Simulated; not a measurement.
Molecule: 3-methoxyprop-1-en-2-ylsilane, C$_{4}$H$_{10}$OSi, net charge 0, singlet state. 
Geometry from a B3LYP-D3(BJ)/def2-TZVP optimisation:
```xyz
16

C     -0.6806     1.6214     0.3121
C     -0.6244     0.3056     0.1075
Si    -2.1877    -0.7213     0.1055
C      0.6760    -0.4085    -0.1281
O      1.7711     0.4764    -0.1016
C      3.0036    -0.1730    -0.3208
H      0.2147     2.2308     0.3165
H     -1.6234     2.1272     0.4811
H     -3.3478     0.1633     0.3531
H     -2.3602    -1.4134    -1.1966
H     -2.1295    -1.7693     1.1554
H      0.8067    -1.1920     0.6362
H      0.6366    -0.9295    -1.0987
H      3.2018    -0.9282     0.4506
H      3.7818     0.5874    -0.2821
H      3.0298    -0.6629    -1.3026
```

Atomisation energy built up term by term with the program (kcal/mol; UHF references for open shells; valence terms freeze the core; atomic spin-orbit terms are left out). CBS(X,Y): correlation extrapolated as X^-3; Hartree-Fock from the larger set.

| term | basis | kcal/mol |
|---|---|---|
| Hartree-Fock | cc-pV(Q+d)Z | ? |
| CCSD correlation | CBS(cc-pV(T+d)Z,cc-pV(Q+d)Z) | ? |
| (T) | CBS(cc-pV(T+d)Z,cc-pV(Q+d)Z) | 21.96 |
| core correlation | cc-pwCVTZ | 4.62 |
| scalar relativity (X2C) | cc-pVTZ-DK against cc-pVTZ | -1.64 |
| sum: De |  | ? |

### Question
Fill in the missing entries.

### Answer

- Hartree-Fock, kcal/mol: 1076.70
- CCSD correlation, kcal/mol: 352.50
- sum: De, kcal/mol: 1454.1
